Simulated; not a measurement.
Program: an electronic-structure code.

The input (input.yaml):

```yaml
crystal:
  periodic: [false, false, false]
  atoms:
    - { symbol: Si, position_ang: [0.344121, 0.096808, -0.007217] }
    - { symbol: H, position_ang: [0.699224, 0.407387, 1.390556] }
    - { symbol: H, position_ang: [1.472729, -0.336259, -0.859268] }
    - { symbol: F, position_ang: [-0.367581, 1.358376, -0.703328] }
    - { symbol: F, position_ang: [-0.734771, -1.12985, -0.014171] }
    - { symbol: F, position_ang: [-2.227205, 0.165462, 1.65112] }
    - { symbol: H, position_ang: [-2.074617, -0.561925, 1.096107] }
basis:
  gaussian: { orbitals: def2-SVP }
hamiltonian:
  xc: pbe0
neb:
  order_check: false
  images: 5
  f_tol: 0.05
  max_iterations: 8
  max_displacement: 0.5
  optimiser: fire
  final_atoms:
    - { symbol: Si, position_ang: [-0.44343256, -0.01124166, -0.71047649] }
    - { symbol: H, position_ang: [0.01625373, -0.00753984, 3.39175497] }
    - { symbol: H, position_ang: [0.92307138, -0.16084502, -0.20147707] }
    - { symbol: F, position_ang: [-0.57613411, 1.29383904, -1.62389251] }
    - { symbol: F, position_ang: [-0.87068971, -1.27673057, -1.58863535] }
    - { symbol: F, position_ang: [-1.48853154, 0.12505502, 0.49552759] }
    - { symbol: H, position_ang: [-0.44863718, 0.03746203, 2.79099786] }
  initial_path:
    images:
      - { positions_ang: [[0.344121, 0.096808, -0.007217], [0.699224, 0.407387, 1.390556], [1.472729, -0.336259, -0.859268], [-0.367581, 1.358376, -0.703328], [-0.734771, -1.12985, -0.014171], [-2.227205, 0.165462, 1.65112], [-2.074617, -0.561925, 1.096107]] }
      - { positions_ang: [[0.21918526, 0.04716301, -0.01433471], [0.50340827, 0.29715939, 1.51744051], [1.41557547, -0.28218165, -0.77759108], [-0.49263593, 1.32197053, -0.6681725], [-0.78738871, -1.19784169, -0.14314852], [-2.07440583, 0.1449796, 1.33315329], [-1.67183853, -0.33125019, 1.30645201]] }
      - { positions_ang: [[0.09424953, -0.00248197, -0.02145242], [0.30759254, 0.18693178, 1.64432502], [1.35842194, -0.22810431, -0.69591416], [-0.61769085, 1.28556507, -0.63301701], [-0.84000643, -1.26583338, -0.27212604], [-1.92160666, 0.12449719, 1.01518659], [-1.26906006, -0.10057537, 1.51679701]] }
      - { positions_ang: [[-0.03068621, -0.05212696, -0.02857013], [0.11177681, 0.07670417, 1.77120954], [1.3012684, -0.17402696, -0.61423724], [-0.74274578, 1.2491596, -0.59786151], [-0.89262414, -1.33382507, -0.40110356], [-1.76880749, 0.10401479, 0.69721988], [-0.86628159, 0.13009944, 1.72714202]] }
      - { positions_ang: [[-0.16826833, -0.03849853, -0.25587225], [0.07993579, 0.04862283, 2.31139135], [1.17520273, -0.16963298, -0.47665052], [-0.68720856, 1.26405275, -0.93987184], [-0.88531267, -1.31479357, -0.79694749], [-1.67538217, 0.1110282, 0.62998912], [-0.72706679, 0.0992203, 2.08176064]] }
      - { positions_ang: [[-0.30585045, -0.0248701, -0.48317437], [0.04809476, 0.02054149, 2.85157316], [1.04913705, -0.165239, -0.3390638], [-0.63167134, 1.27894589, -1.28188218], [-0.87800119, -1.29576207, -1.19279142], [-1.58195685, 0.11804161, 0.56275836], [-0.58785199, 0.06834117, 2.43637925]] }
      - { positions_ang: [[-0.44343256, -0.01124166, -0.71047649], [0.01625373, -0.00753984, 3.39175497], [0.92307138, -0.16084502, -0.20147707], [-0.57613411, 1.29383904, -1.62389251], [-0.87068971, -1.27673057, -1.58863535], [-1.48853154, 0.12505502, 0.49552759], [-0.44863718, 0.03746203, 2.79099786]] }
  n_images: 5
```

Launched with:

```bash
$ dft run input.yaml --threads 1 --pin off --max-ram 2048MiB --backend cpu --events-out ev --progress --plain --runs-dir out
```

Task: What does the program answer?

Result: The program refused the input.

```
Error: YAML parse error: error: line 39 column 3: unknown field `n_images`, expected one of images, spring, climbing, order_check, relax_end_points, f_tol, exx_force_gate, max_iterations, max_displacement, density_extrapolation, optimiser, initial_path, freeze_fraction, magnetization_jump, magnetization_bend, levels_near_fermi, parallel_images, constraints, final_atoms
  --> <input>:39:3
   |
37 |       - { positions_ang: [[-0.30585045, -0.0248701, -0.48317437], […
38 |       - { positions_ang: [[-0.44343256, -0.01124166, -0.71047649], …
39 |   n_images: 5
   |   ^ unknown field `n_images`, expected one of images, spring, climbing, order_check, relax_end_points, f_tol, exx_force_gate, max_iterations, max_displacement, density_extrapolation, optimiser, initial_path, freeze_fraction, magnetization_jump, magnetization_bend, levels_near_fermi, parallel_images, constraints, final_atoms
```

Cost: the PBE0/def2-SVP path search behind this (7 atoms in its input) lasted 0.02 s of wall time on one thread of AMD EPYC 9R45 (Zen 5). The host was shared, and the program was a development build.
